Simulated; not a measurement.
Polarisabilities and homonuclear dispersion coefficients (atomic units). Calculated with a radial shooting solver on a logarithmic mesh with Libxc functionals: scalar-relativistic Kohn-Sham, LDA (Slater exchange, VWN5 correlation), spin-unpolarised, spherical densities, finite nucleus; Fermi nuclear charge, rms radius of each element as measured or else 0.836 A^(1/3) + 0.57 fm. Response by self-consistent Sternheimer equations with the Hartree and adiabatic LDA kernel, the relativistic mass of each level held fixed and spin-orbit coupling left out. For heavy and open-shell atoms this level of theory can miss by tens of per cent. "Uncoupled" leaves out the induced potential. Quadrupole and octupole values are given only where no p, d or f shell is open.

Os2+: configuration [Xe] 4f14 5d6; alpha1 (bohr^3) 11.75; alpha1, uncoupled 18.40; C6 75.86
Cf: configuration [Rn] 5f10 7s2; alpha1 (bohr^3) 117.6; alpha1, uncoupled 217.6; C6 1687; recommended alpha1 122 +/- 20
F: configuration [He] 2s2 2p5; alpha1 (bohr^3) 4.205; alpha1, uncoupled 4.894; C6 11.37; recommended alpha1 3.74 +/- 0.08
Co+: configuration [Ar] 3d8; alpha1 (bohr^3) 10.51; alpha1, uncoupled 14.16; C6 37.97
Fr: configuration [Rn] 7s1; alpha1 (bohr^3) 288.8; alpha1, uncoupled 368.1; alpha2 (bohr^5) 9862; alpha3 (bohr^7) 358300; C6 4608; C8 797200; recommended alpha1 317.8 +/- 2.4
Co: configuration [Ar] 3d7 4s2; alpha1 (bohr^3) 48.25; alpha1, uncoupled 88.36; C6 397.1; recommended alpha1 55 +/- 4
In: configuration [Kr] 4d10 5s2 5p1; alpha1 (bohr^3) 76.56; alpha1, uncoupled 109.5; C6 765.7; recommended alpha1 65 +/- 4
Fe+: configuration [Ar] 3d6 4s1; alpha1 (bohr^3) 24.11; alpha1, uncoupled 36.03; C6 120.7

Recommended values: Schwerdtfeger and Nagle, table of static dipole polarisabilities (2023 update), measured or computed.

Beside tabulated values, note that spin-unpolarised runs miss the spin-polarisation part of the exchange energy of open shells.

Time and hardware: 8 timed runs behind this needed 0.2 to 5 s of wall time each (median 0.69 s), on one thread (processor not recorded).
